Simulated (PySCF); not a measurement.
C₆H₁₀O₂ (SMILES C=C(C)C(=O)OCC), singlet, at a GFN2-xTB geometry; HF/STO-3G (PySCF).

A correct input:

Here is a job for PySCF.
```python
from pyscf import gto, scf

mol = gto.Mole()
mol.atom = '''
    C    -2.037739    1.525336   -0.863133
    C    -1.492699    0.510860   -0.199609
    C    -2.231170   -0.355686    0.768326
    C    -0.052231    0.213272   -0.430183
    O     0.663538    0.834702   -1.177804
    O     0.360050   -0.841694    0.285861
    C     1.730149   -1.214871    0.156701
    C     2.622676   -0.381576    1.065746
    H    -1.445746    2.109683   -1.546924
    H    -3.072908    1.796306   -0.745370
    H    -1.763684   -0.304258    1.749977
    H    -2.196122   -1.394146    0.444151
    H    -3.267849   -0.039824    0.848323
    H     2.035075   -1.089748   -0.887734
    H     1.764346   -2.271378    0.431740
    H     3.648894   -0.728695    0.986957
    H     2.580146    0.663312    0.768217
    H     2.295236   -0.469322    2.099111
'''
mol.basis = 'sto-3g'
mol.charge = 0
mol.spin = 0
mol.verbose = 4
mol.build()

mf = scf.RHF(mol)
mf.kernel()
```

It converges to -377.90939 Eh.

Edit:
```diff
 mol.atom = '''
-    C    -2.037739    1.525336   -0.863133
-    C    -1.492699    0.510860   -0.199609
-    C    -2.231170   -0.355686    0.768326
-    C    -0.052231    0.213272   -0.430183
-    O     0.663538    0.834702   -1.177804
-    O     0.360050   -0.841694    0.285861
-    C     1.730149   -1.214871    0.156701
-    C     2.622676   -0.381576    1.065746
-    H    -1.445746    2.109683   -1.546924
-    H    -3.072908    1.796306   -0.745370
-    H    -1.763684   -0.304258    1.749977
-    H    -2.196122   -1.394146    0.444151
-    H    -3.267849   -0.039824    0.848323
-    H     2.035075   -1.089748   -0.887734
-    H     1.764346   -2.271378    0.431740
-    H     3.648894   -0.728695    0.986957
-    H     2.580146    0.663312    0.768217
-    H     2.295236   -0.469322    2.099111
+C    -2.03773908    1.52533617   -0.86313252
+C    -1.49269935    0.51085955   -0.19960900
+C    -2.23117021   -0.35568619    0.76832648
+C    -0.05223104    0.21327152   -0.43018335
+O     0.66353829    0.83470224   -1.17780370
+O     0.36004950   -0.84169415    0.28586103
+Cc     1.73014860   -1.21487093    0.15670106
+C     2.62267592   -0.38157608    1.06574614
+H    -1.44574586    2.10968278   -1.54692388
+H    -3.07290832    1.79630648   -0.74536964
+H    -1.76368368   -0.30425766    1.74997651
+H    -2.19612203   -1.39414572    0.44415090
+H    -3.26784852   -0.03982400    0.84832338
+H     2.03507474   -1.08974821   -0.88773376
+H     1.76434649   -2.27137817    0.43174035
+H     3.64889395   -0.72869457    0.98695716
+H     2.58014649    0.66331239    0.76821690
+H     2.29523560   -0.46932248    2.09911069
 '''
```

### Question
What happens when this is run?

### Answer
The element symbol of atom 7 was typed as Cc. The program stops before any SCF cycle: `RuntimeError: Unsupported atom symbol CC`.

Edit:
```diff
 mol.atom = '''
-    C    -2.037739    1.525336   -0.863133
-    C    -1.492699    0.510860   -0.199609
-    C    -2.231170   -0.355686    0.768326
-    C    -0.052231    0.213272   -0.430183
-    O     0.663538    0.834702   -1.177804
-    O     0.360050   -0.841694    0.285861
-    C     1.730149   -1.214871    0.156701
-    C     2.622676   -0.381576    1.065746
-    H    -1.445746    2.109683   -1.546924
-    H    -3.072908    1.796306   -0.745370
-    H    -1.763684   -0.304258    1.749977
-    H    -2.196122   -1.394146    0.444151
-    H    -3.267849   -0.039824    0.848323
-    H     2.035075   -1.089748   -0.887734
-    H     1.764346   -2.271378    0.431740
-    H     3.648894   -0.728695    0.986957
-    H     2.580146    0.663312    0.768217
-    H     2.295236   -0.469322    2.099111
+C    -2.03773908    1.52533617   -0.86313252
+C    -1.49269935    0.51085955   -0.19960900
+C    -2.23117021   -0.35568619    0.76832648
+C    -0.05223104    0.21327152   -0.43018335
+O     0.66353829    0.83470224   -1.17780370
+O     0.36004950   -0.84169415    0.28586103
+C     1,73014860   -1.21487093    0.15670106
+C     2.62267592   -0.38157608    1.06574614
+H    -1.44574586    2.10968278   -1.54692388
+H    -3.07290832    1.79630648   -0.74536964
+H    -1.76368368   -0.30425766    1.74997651
+H    -2.19612203   -1.39414572    0.44415090
+H    -3.26784852   -0.03982400    0.84832338
+H     2.03507474   -1.08974821   -0.88773376
+H     1.76434649   -2.27137817    0.43174035
+H     3.64889395   -0.72869457    0.98695716
+H     2.58014649    0.66331239    0.76821690
+H     2.29523560   -0.46932248    2.09911069
 '''
```

### Question
What does the program do after this edit?

### Answer
A coordinate of atom 7 has a decimal comma. The run ends without an error, but with the wrong result: -376.95285 Eh against -377.90939 Eh for the correct input (600.2 kcal/mol). Signs: nuclear repulsion 304.72 Eh in place of 380.13 Eh.

Edit:
```diff
 mol.atom = '''
-    C    -2.037739    1.525336   -0.863133
-    C    -1.492699    0.510860   -0.199609
-    C    -2.231170   -0.355686    0.768326
-    C    -0.052231    0.213272   -0.430183
-    O     0.663538    0.834702   -1.177804
-    O     0.360050   -0.841694    0.285861
-    C     1.730149   -1.214871    0.156701
-    C     2.622676   -0.381576    1.065746
-    H    -1.445746    2.109683   -1.546924
-    H    -3.072908    1.796306   -0.745370
-    H    -1.763684   -0.304258    1.749977
-    H    -2.196122   -1.394146    0.444151
-    H    -3.267849   -0.039824    0.848323
-    H     2.035075   -1.089748   -0.887734
-    H     1.764346   -2.271378    0.431740
-    H     3.648894   -0.728695    0.986957
-    H     2.580146    0.663312    0.768217
-    H     2.295236   -0.469322    2.099111
+C    -2.03773908    1.52533617   -0.86313252
+C    -1.49269935    0.51085955   -0.19960900
+C    -2.23117021   -0.35568619    0.76832648
+C    -0.05223104    0.21327152   -0.43018335
+O     0.66353829    0.83470224   -1.17780370
+O     0.36004950   -0.84169415    0.28586103
+C     1.73014860   -1.21487093    0.15670106
+C     2.62267592   -0.38157608    1.06574614
+H    -1.44574586    2.10968278   -1.54692388
+H    -3.07290832    1.79630648   -0.74536964
+H    -1.76368368   -0.30425766    1.74997651
+H    -2.19612203   -1.39414572    0.44415090
+H    -3.26784852   -0.03982400    0.84832338
+H     2.03507474   -1.08974821   -0.88773376
+H     1.76434649   -2.27137817    0.43174035
+H     2.58014649    0.66331239    0.76821690
+H     2.29523560   -0.46932248    2.09911069
 '''
```

### Question
Predict the outcome of the edited job.

### Answer
The line of atom 16 (H) was lost. The program stops before any SCF cycle: `RuntimeError: Electron number 61 and spin 0 are not consistent`.

Edit:
```diff
 mol.atom = '''
-    C    -2.037739    1.525336   -0.863133
-    C    -1.492699    0.510860   -0.199609
-    C    -2.231170   -0.355686    0.768326
-    C    -0.052231    0.213272   -0.430183
-    O     0.663538    0.834702   -1.177804
-    O     0.360050   -0.841694    0.285861
-    C     1.730149   -1.214871    0.156701
-    C     2.622676   -0.381576    1.065746
-    H    -1.445746    2.109683   -1.546924
-    H    -3.072908    1.796306   -0.745370
-    H    -1.763684   -0.304258    1.749977
-    H    -2.196122   -1.394146    0.444151
-    H    -3.267849   -0.039824    0.848323
-    H     2.035075   -1.089748   -0.887734
-    H     1.764346   -2.271378    0.431740
-    H     3.648894   -0.728695    0.986957
-    H     2.580146    0.663312    0.768217
-    H     2.295236   -0.469322    2.099111
+C    -2.03773908    1.52533617   -0.86313252
+C    -1.49269935    0.51085955   -0.19960900
+C    -2.23117021   -0.35568619    0.76832648
+C    -0.05223104    0.21327152   -0.43018335
+O     0.66353829    0.83470224   -1.17780370
+O     0.36004950   -0.84169415    0.28586103
+C     1.73014860   -1.21487093
+C     2.62267592   -0.38157608    1.06574614
+H    -1.44574586    2.10968278   -1.54692388
+H    -3.07290832    1.79630648   -0.74536964
+H    -1.76368368   -0.30425766    1.74997651
+H    -2.19612203   -1.39414572    0.44415090
+H    -3.26784852   -0.03982400    0.84832338
+H     2.03507474   -1.08974821   -0.88773376
+H     1.76434649   -2.27137817    0.43174035
+H     3.64889395   -0.72869457    0.98695716
+H     2.58014649    0.66331239    0.76821690
+H     2.29523560   -0.46932248    2.09911069
 '''
```

### Question
What does the program do after this edit?

### Answer
The z coordinate of atom 7 was lost. The program stops before any SCF cycle: `ValueError: Coordinates error in C     1.73014860   -1.21487093`.
